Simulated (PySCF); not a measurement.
Compound: NbCp2(OMe)2, C₁₂H₁₆NbO₂ (doublet state).
Geometry (PBE0-D3(BJ)/def2-SVP, Å), atoms numbered from 1 in this order:
```
atom  x, y, z in Å
Nb1   -0.1049    0.2338   -0.1012
C2    -0.1564   -0.2778    2.3001
C3    -1.3560   -0.7513    1.6979
C4    -2.0817    0.3869    1.2590
C5    -1.3174    1.5505    1.5549
C6    -0.1395    1.1256    2.2161
H7     0.6450   -0.8983    2.6972
H8    -1.6803   -1.7888    1.6352
H9    -3.0689    0.3702    0.8030
H10   -1.5927    2.5812    1.3366
H11    0.6819    1.7699    2.5240
C12   -1.7615   -0.6092   -1.7556
C13   -0.4788   -0.8819   -2.2750
C14    0.1834    0.3486   -2.4933
C15   -0.6995    1.3998   -2.1266
C16   -1.8983    0.8040   -1.6674
H17   -2.5077   -1.3483   -1.4665
H18   -0.0477   -1.8701   -2.4251
H19    1.2115    0.4675   -2.8275
H20   -0.4794    2.4647   -2.1716
H21   -2.7795    1.3422   -1.3236
O22    1.4589    1.4224   -0.0904
C23    2.7634    1.2218    0.3233
H24    2.8871    1.4426    1.4055
H25    3.4457    1.8975   -0.2258
H26    3.0876    0.1779    0.1600
O27    1.2768   -1.1901    0.0001
C28    1.1162   -2.5425    0.2090
H29    0.8036   -2.7812    1.2484
H30    2.0703   -3.0739    0.0319
H31    0.3575   -3.0045   -0.4591
```

Computed, not measured: PySCF, PBE0-D3(BJ)/def2-SVP geometry optimisation, gas phase, def2 core potentials past Kr.

**Question.** Which atoms are bound to Nb1, and at what distances?

**Answer.** 12 atoms: O22 1.964 Å, O27 1.987 Å, C3 2.403 Å, C4 2.405 Å, C15 2.412 Å, C14 2.412 Å, C5 2.439 Å, C16 2.448 Å, C2 2.456 Å, C13 2.472 Å, C6 2.483 Å, C12 2.488 Å. The nearest atom not counted as bound is H19, at 3.04 Å.

**Question.** List the angles at Nb1, the widest 15.

**Answer.** 
```csv
angle,degrees,distance of the outer atoms (Å)
C2–Nb1–C14,169.2,4.85
C6–Nb1–C13,168.7,4.93
C2–Nb1–C15,156.5,4.76
C6–Nb1–C14,155.5,4.78
C3–Nb1–C14,145.5,4.60
C5–Nb1–C13,140.0,4.61
C2–Nb1–C13,139.7,4.63
C12–Nb1–O22,137.6,4.16
C6–Nb1–C12,137.1,4.63
C16–Nb1–O27,135.2,4.10
C5–Nb1–C14,135.0,4.48
C3–Nb1–C15,134.3,4.44
C5–Nb1–O27,134.3,4.08
C2–Nb1–C16,131.2,4.47
C3–Nb1–O22,131.2,3.98
```

**Question.** Describe the arrangement about Nb1 in numbers.

**Answer.** Angles from 33.0° to 169.2°. Some of the bound atoms are bonded to each other. The Nb–C distances aren't all alike: 2.403 to 2.488 Å. The Nb–O distances aren't all alike: 1.964 to 1.987 Å.

**Question.** What are the other bond lengths?

**Answer.** C2–C3 and 6 like bonds 1.420 Å; C2–C6, C12–C13, C13–C14 1.410 Å; O22–C23, O27–C28 1.380 Å. (A selection.)

**Question.** Give some angles away from the centre.

**Answer.** Nb1–C2–C3 70.9°, Nb1–C2–C6 74.5°, C3–C2–C6 108.5°, Nb1–C3–C4 72.9°, C2–C6–C5 108.5°, Nb1–O22–C23 131.7°, Nb1–O27–C28 129.1°.

**Question.** What are the rotational constants (commonest isotopes, rigid rotor)?

**Answer.** A = 704.3, B = 613.3, C = 541.5 MHz: an asymmetric top.

Point group: C1 (no symmetry element, even within 0.4 Å). Charge 0, doublet. ⟨S²⟩ = 0.754 (exact for a doublet: 0.75). Stationary, but not proved a minimum.

The PBE0-D3(BJ)/def2-SVP geometry optimisation behind this (31 atoms in its input) took 65 min (wall time) on one thread of AMD EPYC 9R45, with a peak memory of 2.3 GiB. The host was shared, so the time is rough.
